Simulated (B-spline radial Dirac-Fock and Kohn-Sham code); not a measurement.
**Compton profile of Pa⁷⁸⁺**

System: the Pa⁷⁸⁺ ion, configuration 1s2 2s2 2p6 3s2 3p1.

Input file task.json (cfg lists n, l and occupation; rrms is the nuclear radius in fm):

```json
{"items": [{
  "Z": 91,
  "q": 78,
  "cfg": [[1, 0, 2], [2, 0, 2], [2, 1, 6], [3, 0, 2], [3, 1, 1]],
  "A": 231,
  "rrms": 5.6995,
  "do": ["scatter"],
  "s": [0.0, 0.05, 0.07, 0.09, 0.11, 0.14, 0.17, 0.22, 0.28, 0.35, 0.45, 0.57, 0.72, 0.91, 1.16, 1.46, 1.85, 2.35, 2.98, 3.77, 4.78, 6.06, 7.68],
  "pz": [0, 0.1, 0.2, 0.3, 0.4, 0.5, 0.6, 0.8, 1.0, 1.2, 1.4, 1.6, 1.8, 2.0, 2.5, 3.0, 4.0, 5.0, 7.0, 10.0, 15.0, 20.0, 30.0, 40.0, 60.0, 100.0],
  "hv_scatter": [8047.8, 17479.3, 20000, 30000, 100000, 200000, 500000, 1000000]
}]}
```

Run with: `python xray_run.py task.json out`

Method: the impulse approximation on Dirac-Fock orbitals of the configuration average with a finite nucleus. Computed with an atomic code on a B-spline grid. pz is in atomic units of momentum; subshell profiles are per electron, for a selection of subshells; open shells are spread over both j values by their weights.

| pz | J total | J 2p1/2 | J 3s1/2 | J 3p1/2 | J 3p3/2 |
| --- | --- | --- | --- | --- | --- |
| 4 | 0.2688 | 0.0128 | 0.0422 | 0.0309 | 0.0334 |
| 5 | 0.2568 | 0.0128 | 0.0372 | 0.0304 | 0.0328 |
| 7 | 0.2300 | 0.0128 | 0.0268 | 0.0288 | 0.0304 |
| 10 | 0.1907 | 0.0127 | 0.0140 | 0.0239 | 0.0239 |
| 15 | 0.1441 | 0.0121 | 0.00547 | 0.0130 | 0.0111 |
| 20 | 0.1152 | 0.0110 | 0.00487 | 0.00513 | 0.00388 |
| 30 | 0.07053 | 0.00792 | 0.00274 | 0.00145 | 0.00188 |
| 40 | 0.04071 | 0.00492 | 0.000710 | 0.00135 | 0.00151 |
| 60 | 0.01591 | 0.00163 | 0.000165 | 0.000595 | 0.000429 |
| 100 | 0.004224 | 0.000217 | 9.78e-05 | 7.81e-05 | 3.08e-05 |

Problem. What is the peak value J(0), and which subshell contributes most to it?

Solution. J(0) = 0.2933. The 3s1/2 subshell gives the largest part, 36 %.

Mean momentum ⟨p⟩ by subshell (a.u.): 1s1/2 109, 2s1/2 39.4, 2p1/2 50.9, 2p3/2 41.4, 3s1/2 21.5, 3p1/2 25.4, 3p3/2 22.7.
